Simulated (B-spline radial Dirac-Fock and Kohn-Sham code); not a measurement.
**X-ray lines that fill the 2p1/2 vacancy in Hs⁺**

System: the Hs⁺ ion, 1s2 2s2 2p6 3s2 3p6 3d10 4s2 4p6 4d10 4f14 5s2 5p6 5d10 5f14 6s2 6p6 6d5 7s2 (predicted ground configuration).

Input of the calculation (task.json; shells as n, l, electrons):

```json
{"items": [{
  "Z": 108,
  "q": 1,
  "cfg": [[1, 0, 2], [2, 0, 2], [2, 1, 6], [3, 0, 2], [3, 1, 6], [3, 2, 10], [4, 0, 2], [4, 1, 6], [4, 2, 10], [4, 3, 14], [5, 0, 2], [5, 1, 6], [5, 2, 10], [5, 3, 14], [6, 0, 2], [6, 1, 6], [6, 2, 5], [7, 0, 2]],
  "A": 269,
  "rrms": 5.9666,
  "do": ["binding", "quiet", "decay"],
  "holes": ["K", "L1", "L2", "L3", "M1", "M2", "M3", "M4", "M5", "N1", "N2", "N3", "N4", "N5", "N6", "N7"]
}]}
```

Run with: `python xray_run.py task.json out`

The computed values come from a radial atomic solver: one-electron (LDA, Dirac) transition rates at Dirac-Fock energies.

```
 line  multipole  energy (eV)  width (meV)  share (%)
L2-L3         M1       8717.5         3.54     0.0375
L2-M1         E1      24411.1          208       2.21
L2-M3         E2      27007.2         14.0      0.149
L2-M4         E1      27753.2         6870       72.8
L2-M5         M2      28125.9         2.10     0.0223
L2-N1         E1      31074.2         60.3      0.639
L2-N3         E2      31903.5         4.77     0.0506
L2-N4         E1      32265.6         1770       18.8
L2-N6         E2      32842.6         15.8      0.168
L2-O1         E1      33044.4         17.8      0.189
L2-O4         E1      33460.7          430       4.56
L2-P1         E1      33597.2         4.08     0.0433
L2-O6         E2      33661.8         3.22     0.0342
L2-P4         E1      33705.0         23.6      0.250
```

The listed lines hold 100.0 % of the radiative rate. The radiative width is 9.43 eV in the length form and 9.71 eV in the velocity form; the two differ because the transition energies are not eigenvalue differences of the potential that gave the orbitals.
